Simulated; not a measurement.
The strontium ion Sr3+, 35 electrons, occupied as [Ar] 3d10 4s1 4p5 5s1 (not the ground configuration). Calculated with a radial shooting solver on a logarithmic mesh with Libxc functionals: Dirac Kohn-Sham, exchange-only B88, spin-unpolarised, spherical densities, finite nucleus; open shells are shared between the two j in proportion to 2j + 1; Fermi nuclear charge, rms radius 4.224 fm.

Unscreened Slater integrals over Kohn-Sham orbitals (eV). Large and small components are both included.

F0(5s1/2,5s1/2): 8.0186
F0(5s1/2,4p3/2): 9.8304
G1(5s1/2,4p3/2): 0.92003
F0(5s1/2,4p1/2): 9.8578
G1(5s1/2,4p1/2): 0.89271
F0(5s1/2,4s1/2): 9.9979
G0(5s1/2,4s1/2): 0.59171
F0(4p3/2,4p3/2): 16.746
F2(4p3/2,4p3/2): 8.8641
F0(4p3/2,4p1/2): 16.896
G2(4p3/2,4p1/2): 8.9318
F0(4p3/2,4s1/2): 17.670
G1(4p3/2,4s1/2): 11.942
F0(4p1/2,4p1/2): 17.051
F0(4p1/2,4s1/2): 17.853
G1(4p1/2,4s1/2): 12.160
F0(4s1/2,4s1/2): 18.800

Cost: the calculation behind this needed 0.11 s of wall time on one thread (processor not recorded).
